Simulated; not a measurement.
Values are calculated unless marked as measured or tabulated.
Correlation energies from several functionals, in hartree. Species: Ru3+ [Kr] 4d5; Re [Xe] 4f14 5d5 6s2; Bi3+ [Hg]; In2+ [Kr] 4d10 5s1; Rf2+ [Rn] 5f14 7s2. Code: a radial shooting solver on a logarithmic mesh with Libxc functionals. Model: non-relativistic Kohn-Sham, exchange-only B88, spin-polarised, spherical densities, point nucleus. Every spin shell is full or empty, so the densities are truly spherical. Functionals are evaluated on that one density, not self-consistently.

| functional | Ru3+ | Re | Bi3+ | In2+ | Rf2+ |
|---|---|---|---|---|---|
| PW92 | -3.9135 | -7.6632 | -8.5221 | -4.5648 | -11.118 |
| VWN5 | -3.9316 | -7.6955 | -8.5566 | -4.5851 | -11.161 |
| Wigner | -2.1019 | -3.9428 | -4.3533 | -2.5101 | -5.5501 |
| PBE | -2.1331 | -4.4709 | -5.0108 | -2.5388 | -6.6910 |
| PBEsol | -2.4230 | -5.0164 | -5.6051 | -2.8715 | -7.4468 |
| P86 | -2.4157 | -5.0356 | -5.6282 | -2.8724 | -7.4918 |
| PW91 | -2.3139 | -4.8025 | -5.3782 | -2.7447 | -7.1579 |
| AM05 | -3.6388 | -7.2115 | -8.0379 | -4.2536 | -10.535 |
| OP (B88) | -1.9843 | -3.8954 | -4.3369 | -2.3498 | -5.6223 |
| TPSS | -2.1342 | -4.4677 | -5.0092 | -2.5393 | -6.6885 |
| revTPSS | -2.1595 | -4.5088 | -5.0488 | -2.5680 | -6.7359 |
| SCAN | -2.1206 | -4.5347 | -5.0381 | -2.5297 | -6.7664 |
| r2SCAN | -2.1360 | -4.5520 | -5.0541 | -2.5436 | -6.7694 |
| B95 | -2.5939 | -5.5377 | -6.2484 | -3.0976 | -8.3964 |
| Tao-Mo | -2.0525 | -4.3660 | -4.9026 | -2.4528 | -6.5736 |

Time and hardware: 5 timed runs behind this needed 0.2 to 0.39 s of wall time each (median 0.3 s), on one thread (processor not recorded).
